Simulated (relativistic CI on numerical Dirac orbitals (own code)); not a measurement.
**Calculated levels, Rn66+**

These numbers are calculated, not measured: Dirac-Coulomb-Breit CI, KLI orbitals optimised for each configuration, QED by a radiative potential, unscaled Slater integrals (own radial code, finite nucleus).

Configurations in the expansion (outside the closed core [Ne]): 3s2 3p6 3d2, 3s2 3p5 3d3, 3s 3p6 3d3, 3s2 3p6 3d 4s, 3s2 3p6 3d 4p, 3s2 3p6 3d 4d, 3s2 3p5 3d2 4s, 3s2 3p6 3d 4f, 3s2 3p5 3d2 4p, 3s2 3p5 3d2 4d, 3p6 3d4, 3p5 3d5, 3p5 3d4 4s, 3p6 3d3 4s, 3p5 3d3 4s2. Double excitations out of closed p, d and f shells are left out; levels of such configurations are missing from the list, as are those of other unlisted configurations, and high levels can miss mixing partners. These lack a partner that the ground configuration has and come out too high: 3s2 3p5 3d2 4p, 3s2 3p5 3d2 4d.

The lowest level is 3s2 3p6 3d2 3F_2, with 71 % of that term; Hund's rules for 3s2 3p6 3d2 give 3F with J = 2, in agreement.

```tsv
No.	Configuration	Term	J	E (10³ cm⁻¹)	%	Landé g	Lifetime (s)
1	3s2 3p6 3d2	3F	2	0.0	71	0.764	
2	3s2 3p6 3d2	3P	0	243.8	66		3.05e-02
3	3s2 3p6 3d2	3F	3	1200.1	100	1.066	3.23e-08
4	3s2 3p6 3d2	3P	2	1304.2	50	1.157	6.87e-08
5	3s2 3p6 3d2	1G	4	1337.4	74	1.047	4.97e-05
6	3s2 3p6 3d2	3P	1	1357.7	100	1.485	5.47e-08
7	3s2 3p6 3d2	3F	4	2479.3	74	1.169	2.48e-08
8	3s2 3p6 3d2	1D	2	2568.6	47	1.194	2.39e-08
9	3s2 3p5 3d3	3D°	2	2693.6	28	1.071	6.30e-11
10	3s2 3p5 3d3	5D°	1	2756.1	25	1.018	4.04e-11
11	3s2 3p5 3d3	3P°	0	2787.1	49		1.51e-08
12	3s2 3p5 3d3	3F°	3	2794.4	25	1.046	1.46e-10
13	3s2 3p6 3d2	1S	0	2813.0	66		1.81e-08
14	3s2 3p5 3d3	5F°	3	3799.2	38	1.253	8.67e-11
15	3s2 3p5 3d3	5G°	4	3855.3	34	1.177	1.59e-10
16	3s2 3p5 3d3	5S°	2	3872.0	25	1.438	7.14e-11
17	3s2 3p5 3d3	5D°	2	3907.1	41	1.156	3.00e-11
18	3s2 3p5 3d3	5D°	1	3920.5	40	0.975	3.89e-11
19	3s2 3p5 3d3	3H°	6	3932.0	42	1.095	2.92e-02
20	3s2 3p5 3d3	3G°	5	3933.9	33	1.129	6.48e-11
21	3s2 3p5 3d3	3G°	3	3946.4	43	1.036	7.32e-11
22	3s2 3p5 3d3	5D°	0	3947.0	40		7.72e-11
23	3s2 3p5 3d3	3F°	4	3953.2	28	1.055	6.27e-11
24	3s2 3p5 3d3	3G°	4	4014.4	36	1.079	2.03e-10
25	3s2 3p5 3d3	3D°	2	4034.5	33	1.199	8.20e-11
26	3s2 3p5 3d3	3S°	1	4043.8	32	1.628	2.74e-11
27	3s2 3p5 3d3	3G°	3	4047.7	26	1.123	4.65e-11
28	3s2 3p5 3d3	1H°	5	4091.4	32	1.058	1.87e-10
29	3s2 3p5 3d3	3F°	4	4223.3	43	1.206	2.03e-10
30	3s2 3p5 3d3	3P°	2	4263.7	29	1.178	4.32e-12
```

Energies count from the lowest computed level; ° marks odd parity; lifetimes are radiative, by E1, M1, E2, M2, E3 decay to levels of this space only.

The mean weight of the leading LS term, summed over parents, in these 30 levels is 46 %, and that of the leading jj configuration (from the same eigenvectors) 99 %, so jj coupling describes them better and the LS labels are nominal.

At this charge energies of transitions that change n are usually good to better than 1 %, and those within a shell (Δn = 0) to a few per cent.

LS names give the leading component of a level, which can be under half, so a name can repeat, a term be missing and a line seem to break the LS rules.

The run behind this took 0.9 s on one thread of Intel Xeon 6975P-C (Granite Rapids). The host was shared with other jobs.
